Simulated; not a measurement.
Geometry optimisation, RKS PBE0/STO-3G.

Input:

```yaml
crystal:
  periodic: [false, false, false]
  atoms:
    - { symbol: B, position_ang: [0.53147, 2.77485, -0.37343] }
    - { symbol: Si, position_ang: [-0.29006, 1.1737, -0.08105] }
    - { symbol: C, position_ang: [0.50445, -0.50538, 0.03643] }
    - { symbol: Si, position_ang: [-0.281, -2.07981, 0.16514] }
    - { symbol: H, position_ang: [1.02397, 3.78959, -0.11459] }
    - { symbol: H, position_ang: [-1.7516, 0.96687, -0.15006] }
    - { symbol: H, position_ang: [1.58826, -0.4825, 0.08206] }
    - { symbol: H, position_ang: [0.40052, -3.36168, 0.33036] }
    - { symbol: H, position_ang: [-1.726, -2.27563, 0.10514] }
basis:
  gaussian: { orbitals: STO-3G }
hamiltonian:
  xc: pbe0
relax:
  f_tol: 0.015
  max_steps: 40
```

Command:

```bash
$ dft run input.yaml --threads 1 --pin off --max-ram 2048MiB --backend cpu --events-out ev --progress --plain --runs-dir out
```

**Question.** Where does it end, and by what steps?

**Answer.** The run converged. Limits of this set-up: minimal basis. After 9 steps the energy has fallen by 0.386 eV; H5 moved furthest, 0.25 Å.

```json
{"step": "0", "energy less start (eV)": "0.0000", "largest force component (eV/Å)": "2.044", "accepted": "yes"}
{"step": "1", "energy less start (eV)": "-0.3479", "largest force component (eV/Å)": "0.716", "accepted": "yes"}
{"step": "2", "energy less start (eV)": "-0.3779", "largest force component (eV/Å)": "0.181", "accepted": "yes"}
{"step": "3", "energy less start (eV)": "-0.3781", "largest force component (eV/Å)": "0.190", "accepted": "yes"}
{"step": "4", "energy less start (eV)": "-0.3811", "largest force component (eV/Å)": "0.209", "accepted": "yes"}
{"step": "5", "energy less start (eV)": "-0.3841", "largest force component (eV/Å)": "0.044", "accepted": "yes"}
{"step": "6", "energy less start (eV)": "-0.3848", "largest force component (eV/Å)": "0.147", "accepted": "yes"}
{"step": "7", "energy less start (eV)": "-0.3855", "largest force component (eV/Å)": "0.024", "accepted": "yes"}
{"step": "8", "energy less start (eV)": "-0.3851", "largest force component (eV/Å)": "0.065", "accepted": "no"}
{"step": "9", "energy less start (eV)": "-0.3855", "largest force component (eV/Å)": "0.008", "accepted": "yes"}
```

```xyz
9
Properties=species:S:1:pos:R:3
B 0.490 2.606 -0.312
Si -0.339 1.105 0.064
C 0.485 -0.507 0.128
Si -0.259 -2.016 0.117
H 1.027 3.639 -0.317
H -1.769 1.066 -0.130
H 1.573 -0.479 0.196
H 0.482 -3.248 0.206
H -1.690 -2.164 0.047
```

The run took 6.1 s on 1 thread of AMD EPYC 9R45 96-Core Processor (Zen 5), with other jobs on the host, peak memory 0.14 GiB.
